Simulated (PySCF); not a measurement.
Predicted microwave data (PBE0-D3(BJ)/def2-SVP geometry optimisation, gas phase, def2 core potentials past Kr in PySCF 2.14.0) for one isomer of C3H3IN2:

```
Rotational constants : A = 9582, B = 951.6, C = 865.6 MHz
Dipole components    : |μa| = 0.97 D, |μb| = 2.27 D, |μc| = 0.00 D
Inertial defect      : 0.00 u·Å²
κ                    : -0.98
```

Task: Which candidate fits, each taken in the one conformer that was computed?
A. `[nH]1ccnc1I`
B. `IC1=CNN=C1`

Result: B. It is Ic1cn[nH]c1, a near-prolate asymmetric top, point group Cs. The candidates at the same level (rigid rotor, commonest isotopes):

```json
{"SMILES": "Ic1cn[nH]c1", "A (MHz)": "9582", "B (MHz)": "951.6", "C (MHz)": "865.6", "μa (D)": "0.97", "μb (D)": "2.27", "μc (D)": "0.00", "Δ (u·Å²)": "0.00", "point group": "Cs", "rotor": "near-prolate asymmetric top"}
{"SMILES": "Ic1ncc[nH]1", "A (MHz)": "9425", "B (MHz)": "1014", "C (MHz)": "915.5", "μa (D)": "0.86", "μb (D)": "3.52", "μc (D)": "0.00", "Δ (u·Å²)": "0.00", "point group": "Cs", "rotor": "near-prolate asymmetric top"}
```

`Ic1ncc[nH]1` has B 7 % too high. In the right answer the mirror of this Cs structure is the ab plane, so μc vanishes by symmetry. No structure here is proved a minimum.

Timing: of two timed runs behind this (PBE0-D3(BJ)/def2-SVP geometry optimisation; inputs of 9 atoms), the shorter took 35 s of wall time and the longer 45 s, on one thread of Arm Neoverse V2 or Intel Xeon Platinum 8375C. The hosts were shared with other jobs.
